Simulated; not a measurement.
`[OH][AlH][I]`. Total charge 0; spin multiplicity 1. I takes the def2 core potential.

Z-matrix (Å, degrees):
```
Al
O 1 1.685
I 1 2.473 2 119.5
H 1 1.566 2 119.0 3 -180.0
H 2 0.956 1 123.8 3 -0.0
```

List the harmonic frequencies (cm⁻¹, unscaled) at PBE0-D4/def2-TZVP. (Estimate.)

Computed: 162, 344, 371, 477, 596, 676, 875, 1999, 3956.

Is this a minimum?

Yes, all 9 modes are real.

Give the ideal-gas thermochemistry at 298.15 K and 1 bar (rigid rotor, harmonic oscillator; point group Cs, symmetry number 1).

Zero-point energy 56.6 kJ/mol; H(298) − E = 71.5 kJ/mol; entropy 308.8 J/(mol·K), of which translation 173.0, rotation 108.7, vibration 27.1; G(298) − E = -20.6 kJ/mol.

And at 400, 500, 600, 800 and 1000 K?


```tsv
T (K)	H − E (kJ/mol)	S (J/mol/K)	G − E (kJ/mol)
400	79.0	330.5	-53.2
500	87.1	348.4	-87.1
600	95.5	363.7	-122.7
800	113.1	389.1	-198.1
1000	131.6	409.7	-278.1
```

Wall times of runs on this molecule (5 atoms): PBE0-D4/def2-TZVP relaxation, 11 s; PBE0-D4/def2-TZVP vibrational analysis, 38 s. They ran on 2 threads of Intel Xeon Platinum 8375C. The hosts were shared with other jobs. The program was a development build.
